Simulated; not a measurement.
The astatine anion At-, [Rn], held by a Watson sphere: a shell of charge +1 at radius R that stands for the Madelung well of a crystal (potential energy -1/R inside, -1/r outside, in hartree with lengths in bohr). Method: scalar-relativistic Kohn-Sham, r2SCAN, spin-polarised, spherical densities, finite nucleus; meta-GGA in the generalised Kohn-Sham scheme; Fermi nuclear charge, rms radius of each element as measured or else 0.836 A^(1/3) + 0.57 fm; computed with a radial shooting solver on a logarithmic mesh with Libxc functionals.

R (bohr)  e(5d) (eV)  e(6s) (eV)  e(6p) (eV)  <r> 6p (bohr)  sum of <r^2> (bohr^2)  X-ray form factor at sin(theta)/lambda = 0.2 1/angstrom
2.73         -40.039     -20.101      -7.446          2.631                  84.55                                                   71.518
3.25         -39.549     -19.447      -6.971          2.692                  87.00                                                   71.478
3.27         -39.532     -19.424      -6.952          2.694                  87.09                                                   71.477
5.69         -37.670     -17.276      -4.860          2.823                  93.13                                                   71.469
6.01         -37.467     -17.067      -4.647          2.829                  93.46                                                   71.470
6.3          -37.294     -16.890      -4.467          2.833                  93.70                                                   71.470

Run times: 6 timed runs behind this took 0.23 to 0.24 s of wall time each (median 0.23 s), on one thread of Arm Neoverse V2. The hosts were shared, so the times are rough.
